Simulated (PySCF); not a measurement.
**SMILES C[c-]12->[Rh+]345(<-[C-]#[O+])(<-[C-]#[O+])<-[cH]([cH]->3[cH]->41)[cH]->52, C8H7O2Rh: shieldings with and without spin–orbit coupling**

Bonds: Rh1-C2, Rh1-C4, Rh1-C5, Rh1-C6, Rh1-C7, Rh1-C15, Rh1-C17, C2-C3, C2-C4, C2-C7, C4-C5, C5-C6, C6-C7, C15-O16, C17-O18. C3 carries H8, H9, H10; C4 carries H11; C5 carries H12; C6 carries H13; C7 carries H14.

Calculated values (PySCF 2.14 with density-fitted X2C routines): GIAO shieldings, PBE0/pcSseg-1 (x2c-TZVPall-2c with s functions decontracted on Rh), gas phase, Gaussian nuclear model, structure from PBE0-D3(BJ)/def2-SVP.

Equivalent atoms are averaged.

Isotropic shieldings, spin-free X2C:
```tsv
atoms	σ (ppm)
Rh1	775
O16/O18	-76.4
C2	71.0
C3	167.0
C4/C7	96.1
C5/C6	92.2
C15/C17	-35.2
H8/H9/H10	29.09
H11/H14	26.36
H12/H13	25.93
```

(1) Give the shieldings of the two-component calculation and the changes.

(2) How much does spin–orbit coupling lower the total energy, and what happens to the HOMO–LUMO gap?

Answers

(1) 
```tsv
atoms	place against the nearest atom past Zn	spin change	σ, full (ppm)
Rh1	itself	+598	1373
O16/O18	2 bonds away	+2.6	-73.7
C2	bonded	+0.7	71.6
C3	2 bonds away	+0.8	167.8
C4/C7	bonded	+0.9	97.0
C5/C6	bonded	+0.6	92.8
C15/C17	bonded	+16.0	-19.2
H8/H9/H10	3 bonds away	-0.03	29.06
H11/H14	2 bonds away	-0.19	26.17
H12/H13	2 bonds away	-0.09	25.83
```

Spin change: spin–orbit X2C less spin-free X2C; at a heavy nucleus it also holds the spin-dependent field terms, which shield all compounds of the element alike (a few ppm at F already). Among H and C the largest spin change is at C15/C17 (bonded): shielded by 16.0 ppm, so its chemical shift falls against a spin-free estimate.

(2) With screened-nuclear spin–orbit coupling the energy falls by 11.3 eV, nearly all of it in the cores of the heavy atoms; the gap goes from 4.79 to 4.78 eV.

Cost: of two timed runs behind this (inputs of 18 atoms), the shorter took 3.2 min of wall time and the longer 11 min, on one thread of Arm Neoverse V1. The hosts were shared with other jobs.
